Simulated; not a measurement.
Reaction (substitution at a C–B bond): `CB1B[SiH2]1` + `NB(N)O` → `CNB(N)O` + `B1B[SiH2]1`

Isolated molecules relaxed with PBE0-D4/def2-TZVP; ΔE leaves out vibrations. CCSD(T)/CBS adds triple-zeta CCSD(T) − MP2 to the extrapolated MP2 energy (def2 sets, frozen cores). Functionals use def2-TZVPP. One conformer a species, not always the lowest.

| species | B2PLYP energy (Eh) |
| --- | --- |
| `CB1B[SiH2]1` | -380.64733 |
| `NB(N)O` | -212.66254 |
| `CNB(N)O` | -251.93818 |
| `B1B[SiH2]1` | -341.33683 |

Work out ΔE.

ΔE = (-251.93818) + (-341.33683) − (-380.64733) − (-212.66254) = 0.03486 Eh = +0.95 eV. CCSD(T)/CBS gives +0.89 eV.

Largest T1 diagnostic among the species: 0.015.

In def2-TZVPP, CCSD(T) changes the Hartree–Fock value by −0.10 eV (the triples alone add −0.01 eV) and MP2 changes it by −0.09 eV.

Wall-clock times of runs on species here: PBE0-D4/def2-TZVP vibrational analysis (3 runs), 36 s to 2 min each. They ran on 2 threads of Arm Neoverse V2 (where recorded). Some shared hosts; development build.
